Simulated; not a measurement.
Reactions of BFGeH6OSi, SMILES `O[B](F)[GeH2][SiH3]`.

Calculated with an electronic-structure code (gas phase, PBE0-D4/def2-TZVP geometries, no zero-point term in ΔE). CCSD(T)/CBS is the MP2 limit (def2-TZVPP, def2-QZVPP) plus CCSD(T) − MP2 in def2-TZVPP, frozen cores. This one scheme is used for every species, atoms too. DFT in def2-TZVPP. B3LYP here is the variant with VWN-RPA as its local correlation; programs differ in this. No spin–orbit coupling; open shells (•) take unrestricted orbitals. Spin–orbit coupling would lower the free atoms: a little for B, F, O, Si; clearly for Ge. For Ge outer-core shells are correlated without core-valence functions, so the limit isn't a true one: a few kJ/mol of doubt a bond, and 10 to 20 or more in all where bonds break to atoms. Scalar relativity is left out up to krypton. One conformer a species, not always the lowest.

```tsv
reaction	B3LYP-D4 (kJ/mol)	HF/CBS(def2) (kJ/mol)	CCSD/CBS(def2) (kJ/mol)	PBE-D4 (kJ/mol)
`O[B](F)[GeH2][SiH3]` → `O[B](F)[GeH3]` + `[SiH2]`	254	231	254	269
`O[B](F)[GeH2][SiH3]` + acetylene → `C#[C][GeH2][SiH3]` + `OBF`	-28	-45	-28	-18
`O[B](F)[GeH2][SiH3]` + CH₃NH₂ → `C[NH][GeH2][SiH3]` + `OBF`	-7	-17	-4	4
`O[B](F)[GeH2][SiH3]` → B• + F• + Ge• + 6 H• + O• + Si•	3726	2790	3701	3764
`O[B](F)[GeH2][SiH3]` + `[AlH2][O]C[SiH3]` → `[SiH3]C[O][AlH][SiH3]` + `O[B](F)[GeH3]`	14	17	16	8
`O[B](F)[GeH2][SiH3]` + CH₃SH → `CS[SiH3]` + `O[B](F)[GeH3]`	-32	-40	-32	-28
`O[B](F)[GeH2][SiH3]` + `C=N` → `C=NB(O)F` + `[SiH3][GeH3]`	-72	-88	-64	-61
`O[B](F)[GeH2][SiH3]` + `CB(C)O` → `CB(C)O[SiH3]` + `O[B](F)[GeH3]`	-61	-87	-61	-38
`O[B](F)[GeH2][SiH3]` + H₂ → `[SiH3][GeH3]` + `OBF`	-32	-65	-34	-21
`O[B](F)[GeH2][SiH3]` + CH₃SH → `C[S][GeH2][SiH3]` + `OBF`	-59	-64	-55	-51
```

Question: Give the CCSD(T)/CBS values in the same order. (Best estimate.)

Answer: Computed: 259, -27, -4, 3749, 15, -32, -61, -58, -28, -55 kJ/mol.

Largest T1 diagnostic: 0.014, for `[SiH2]`.

Wall times of runs on species here (2 to 14 atoms): PBE0-D4/def2-TZVPP single point (19 runs), 0.05 to 8.1 s each; PBE-D4/def2-TZVPP single point (19 runs), 0.1 to 6 s each; CCSD(T)/def2-QZVPP single point (6 runs), 0.15 to 80 s each; PBE0-D4/def2-TZVP relaxation (19 runs), 0.15 s to 12 min each; PBE0-D4/def2-TZVP vibrational analysis (14 runs), 0.15 s to 5.7 min each; CCSD(T)/def2-TZVPP single point (19 runs), 0.1 s to 18 min each. They ran on 2 to 4 threads of various AMD EPYC, Arm Neoverse and Intel Xeon processors (where recorded). Some hosts were shared, so the times are rough. The program was a development build.
